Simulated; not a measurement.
Consider the redistribution: `N[SiH](O)[SiH3]` + `CC[SiH]` → `CC[SiH](N)[SiH3]` + `O[SiH]`.

Isolated molecules relaxed with PBE0-D4/def2-TZVP; ΔE leaves out vibrations. CCSD(T)/CBS is the MP2 limit (def2-TZVPP, def2-QZVPP) plus CCSD(T) − MP2 in def2-TZVPP, frozen cores. This one scheme is used for every species. Functionals use def2-TZVPP. B3LYP here is the variant with VWN-RPA as its local correlation; programs differ in this. HSE06 is defined as in plane-wave codes. Each species was taken in one conformer, which may not be the lowest.

```
             level  ΔE (kcal/mol)  difference from CCSD(T)/CBS
       LDA (SPW92)           -8.8                         -0.2
            PBE-D4           -9.5                         -0.9
         revPBE-D4           -9.6                         -1.0
           BLYP-D4           -9.5                         -0.9
         r2SCAN-D4           -9.0                         -0.4
            B97M-V           -8.7                         -0.1
           PBE0-D4           -8.8                         -0.2
          B3LYP-D4           -8.9                         -0.3
        r2SCANh-D4           -8.7                         -0.1
        r2SCAN0-D4           -8.3                          0.3
          HSE06-D4           -8.8                         -0.2
          BHLYP-D4           -8.0                          0.6
           ωB97X-V           -8.9                         -0.3
           ωB97M-V           -9.1                         -0.5
            B2PLYP           -8.6                          0.0
          PBE-QIDH           -8.4                          0.2
            revPBE           -8.9                         -0.3
            r2SCAN           -8.7                         -0.1
              PBE0           -8.2                          0.4
             B3LYP           -8.1                          0.5
           r2SCANh           -8.4                          0.2
           r2SCAN0           -8.1                          0.5
             HSE06           -8.2                          0.4
             BHLYP           -7.4                          1.2
           LC-ωPBE           -8.4                          0.2
RPA@PBE/def2-TZVPP           -9.8                         -1.2
       HF/def2-SVP           -6.5                          2.1
      MP2/def2-SVP          -10.4                         -1.8
     CCSD/def2-SVP           -9.6                         -1.0
     HF/def2-TZVPP           -6.3                          2.3
    MP2/def2-TZVPP           -9.4                         -0.8
SCS-MP2/def2-TZVPP           -9.1                         -0.5
   CCSD/def2-TZVPP           -8.4                          0.2
CCSD(T)/def2-TZVPP           -9.0                         -0.4
     HF/def2-QZVPP           -6.3                          2.3
    MP2/def2-QZVPP           -9.1                         -0.5
SCS-MP2/def2-QZVPP           -8.8                         -0.2
      HF/CBS(def2)           -6.3                          2.3
     MP2/CBS(def2)           -9.0                         -0.4
    CCSD/CBS(def2)           -8.0                          0.6
       CCSD(T)/CBS           -8.6                            0
```

Largest T1 diagnostic among the species: 0.016.

From BLYP to BHLYP (50 % exact exchange), in def2-TZVPP and without D4, ΔE moves by +1.3 kcal/mol. In def2-TZVPP, CCSD(T) changes the Hartree–Fock value by −2.7 kcal/mol (the triples alone add −0.5 kcal/mol) and MP2 changes it by −3.1 kcal/mol. At CCSD(T), def2-SVP lies −1.6 kcal/mol from the extrapolated value and def2-TZVPP −0.4 kcal/mol.

CCSD(T)/CBS has its own doubt, a few kJ/mol and more with outer-core shells, so smaller differences from it don't rank the levels.

Wall times of runs on species here (4 to 16 atoms): revPBE-D4/def2-TZVPP single point (4 runs), 0.3 to 7.5 s each on 2 to 4 threads, plus one NVIDIA H100 GPU for one of the runs; BHLYP-D4/def2-TZVPP single point (4 runs), 0.35 to 9 s each on 2 to 4 threads, plus one NVIDIA H100 GPU for one of the runs; B3LYP-D4/def2-TZVPP single point (4 runs), 0.4 to 8.5 s each on 2 to 4 threads, plus one NVIDIA H100 GPU for one of the runs; r2SCAN-D4/def2-TZVPP single point (4 runs), 0.8 to 7 s each on 2 to 4 threads, plus one NVIDIA H100 GPU for one of the runs; CCSD(T)/def2-QZVPP single point, 8.5 s on 4 threads; PBE0-D4/def2-TZVP vibrational analysis (4 runs), 6 to 86 s each on 2 to 4 threads, plus one NVIDIA H100 GPU for one of the runs. They ran on various AMD EPYC, Arm Neoverse and Intel Xeon processors (where recorded). Some hosts and some GPUs were shared, so the times are rough. The program was a development build.
